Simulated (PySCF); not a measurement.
def2 core potentials replace the inner electrons of Bi.

Delta-SCF ions had no search for a lower state. Excitations are Tamm–Dancoff values on a coarser integration grid. The basis has no diffuse functions, so Rydberg states are missing or too high.

Z-matrix (Å, degrees):
```
Bi
C 1 2.3062
H 2 1.0983 1 109.61
H 2 1.0990 3 109.95 1 -119.07
H 2 1.0992 3 109.98 4 -120.94
C 1 2.3064 2 93.09 3 -45.39
H 6 1.0983 1 109.63 2 44.86
H 6 1.0989 7 109.93 1 119.10
H 6 1.0992 7 109.99 8 120.95
Bi 1 3.0279 2 92.98 3 46.92
C 10 2.3093 1 92.45 2 91.25
H 11 1.0985 10 109.53 1 46.96
H 11 1.0993 12 109.90 10 119.93
H 11 1.0993 12 109.83 13 120.59
C 10 2.3096 11 92.70 12 -44.81
H 15 1.0985 10 109.56 11 44.23
H 15 1.0992 16 109.81 12 90.11
H 15 1.0993 16 109.92 17 120.60
Bi 8 3.6033 6 119.24 7 -131.92
C 19 2.3062 8 87.47 6 -76.47
H 20 1.0983 19 109.60 8 176.30
H 20 1.0990 21 109.96 19 119.07
H 20 1.0992 21 109.98 22 120.94
C 19 2.3064 20 93.09 21 45.41
H 24 1.0983 19 109.63 20 -44.85
H 24 1.0989 25 109.93 19 -119.11
H 24 1.0992 25 109.99 26 -120.95
Bi 19 3.0279 20 92.99 21 -46.92
C 28 2.3093 19 92.44 20 -91.29
H 29 1.0985 28 109.53 19 -46.97
H 29 1.0993 30 109.90 28 -119.92
H 29 1.0993 30 109.83 31 -120.59
C 28 2.3096 29 92.70 30 44.80
H 33 1.0985 28 109.56 29 -44.24
H 33 1.0992 34 109.81 30 -90.11
H 33 1.0993 34 109.92 35 -120.60
```
Charge 0, spin multiplicity 1.

Task: What HOMO, S1–T1 gap (TDA) and vertical ionisation energy (Delta-SCF) does PBE0-D3(BJ)/def2-SVP // B3LYP-D3(BJ)/def2-SVP in PySCF give?

Result: 
The HOMO is -5.43 eV. The S1–T1 gap (TDA) is 1.37 eV and the vertical ionisation energy (Delta-SCF) is 6.61 eV.
